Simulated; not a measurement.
Consider the ligand exchange at the Si–C bond: `FC([SiH3])Br` + `NB[SeH]` → `NB[Se][SiH3]` + `FCBr`.

Computed with an electronic-structure code on PBE0-D4/def2-TZVP structures; ΔE is electronic, products minus reactants. CCSD(T)/CBS is the MP2 limit (def2-TZVPP, def2-QZVPP) plus CCSD(T) − MP2 in def2-TZVPP, frozen cores. Functionals use def2-TZVPP. For Br, Se outer-core shells are correlated without core-valence functions, which leaves a few kJ/mol of doubt a bond. Scalar relativity is left out up to krypton. Each species was taken in one conformer, which may not be the lowest.

```
       species  B2PLYP energy (Eh)
`FC([SiH3])Br`         -3003.45755
     `NB[SeH]`         -2483.20984
`NB[Se][SiH3]`         -2773.81089
        `FCBr`         -2712.88518
```

Q: Work out ΔE.

A: ΔE = (-2773.81089) + (-2712.88518) − (-3003.45755) − (-2483.20984) = -0.02868 Eh = -18.0 kcal/mol. CCSD(T)/CBS gives -18.4 kcal/mol.

Largest T1 diagnostic among the species: 0.011.

From PBE to PBE0 (25 % exact exchange), in def2-TZVPP and without D4, ΔE moves by −0.9 kcal/mol.

Wall times of runs on species here (5 to 10 atoms): PBE0-D4/def2-TZVPP single point (4 runs), 0.85 to 3.3 s each; CCSD(T)/def2-TZVPP single point (4 runs), 4.7 s to 2.4 min each. They ran on 2 to 4 threads of Arm Neoverse V1 (where recorded). Some hosts were shared with other jobs. The program was a development build.
